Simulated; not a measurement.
Initial-state core-level shifts of the einsteinium ion Es3+ when its valence configuration changes from [Rn] 5f10. All-electron calculation, scalar-relativistic Kohn-Sham, r2SCAN, spin-polarised, spherical densities, finite nucleus; open shells are filled with parallel spins first (spin-orbit coupling, left out, can overturn this in heavy ions); meta-GGA in the generalised Kohn-Sham scheme; Fermi nuclear charge, rms radius 5.85 fm (estimated from 0.836 A^(1/3) + 0.57 fm). Program: a radial shooting solver on a logarithmic mesh with Libxc functionals. Shifts are changes of the shell-averaged eigenvalues in eV (positive: less bound); the change of the density at the nucleus, which sets a Mossbauer isomer shift, is in e/bohr^3, on a base of 1.255e+07.

valence               2s       4d       5s       5p  density at nucleus
5f9.5 7p0.5       -4.865   -4.997   -4.928   -4.838                 +95
5f9 7p1           -9.815  -10.080   -9.922   -9.730                +199
5f9 7s1           -8.249   -8.520   -8.358   -8.167                +735
5f9.5 6d0.5       -3.001   -3.160   -3.095   -3.001                 +83
5f8.5 7s0.5 7p1  -14.106  -14.509  -14.238  -13.932                +576
5f8.5 6d0.5 7p1  -12.999  -13.433  -13.174  -12.865                +290
5f8 7s2          -17.188  -17.726  -17.315  -16.889               +1593
5f9.5 7s0.5       -4.077   -4.212   -4.140   -4.050                +353
5f7.5 6d0.5 7p2  -23.373  -24.082  -23.536  -22.961                +523

Timing: 10 timed runs behind this took 0.31 to 0.36 s of wall time each (median 0.33 s), on one thread (processor not recorded).
